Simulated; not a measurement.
A nudged elastic band was laid between two geometries of BClH4N2 + Cl (9 atoms, charge 0, multiplicity 2).

Theory: UKS PBE0-D4/def2-SVP.

```json
{
 "movable images": "7",
 "climbing image": "yes",
 "spring": "5.0 eV/Å²",
 "optimiser": "quadratic models (default)",
 "start path": "through a guess of the saddle point",
 "force threshold": "0.03 eV/Å",
 "iteration limit": "60",
 "end points": "relaxed"
}
```

First end point:

```xyz
9
Properties=species:S:1:pos:R:3
B 0.273 0.094 0.048
Cl 0.742 0.664 1.719
N 1.262 0.235 -0.939
H 1.121 -0.047 -1.898
H 2.173 0.624 -0.748
N -1.011 -0.429 -0.103
H -1.644 -0.482 0.688
H -1.376 -0.775 -0.978
Cl -1.539 0.116 3.061
```

Last end point:

```xyz
9
Properties=species:S:1:pos:R:3
B 0.274 0.088 0.050
Cl 0.749 0.648 1.722
N 1.260 0.238 -0.938
H 2.171 0.627 -0.748
H 1.118 -0.037 -1.900
N -1.009 -0.436 -0.102
H -1.642 -0.489 0.689
H -1.377 -0.772 -0.980
Cl -1.544 0.133 3.057
```

(1) What changes between the two ends?

(2) What energy profile does the band end with?

(3) What is the geometry of the highest image?

(4) What are the harmonic wavenumbers there?

The band took 24 iterations and roughly 17 core-minutes.

## Answers

(1) No bond is made or broken.  The two ends are copies of one structure, up to a mirror image or an exchange of like atoms.

(2) The forces met the threshold. The highest image is number 4 of 0 to 8, 0.42 eV above the ends, which have the same energy within 2 meV. A vibrational analysis at the climbing image gives one clearly imaginary mode, 322i cm⁻¹: a first-order saddle point.

```
image  path coordinate (Å)  energy (eV)
    0                 0.00         0.00
    1                 0.47         0.05
    2                 0.94         0.21
    3                 1.41         0.36
    4                 1.88         0.42
    5                 2.35         0.36
    6                 2.82         0.21
    7                 3.28         0.05
    8                 3.75         0.00
```

(3) 
```xyz
9
Properties=species:S:1:pos:R:3
B 0.242 0.029 -0.018
Cl 0.875 0.217 1.698
N 1.165 0.100 -1.130
H 1.881 -0.623 -1.105
H 1.649 0.993 -1.193
N -1.116 -0.174 -0.131
H -1.727 -0.217 0.681
H -1.547 -0.287 -1.039
Cl -1.421 -0.038 3.088
```

(4) 322i, 54, 130, 191, 328, 365, 460, 570, 599, 660, 713, 916, 989, 1119, 1440, 1572, 1611, 3568, 3570, 3646, 3723 cm⁻¹.

Time of the run: 4.5 min on 4 threads of Intel(R) Xeon(R) Platinum 8488C (Sapphire Rapids), on a shared host, peak memory 0.33 GiB.
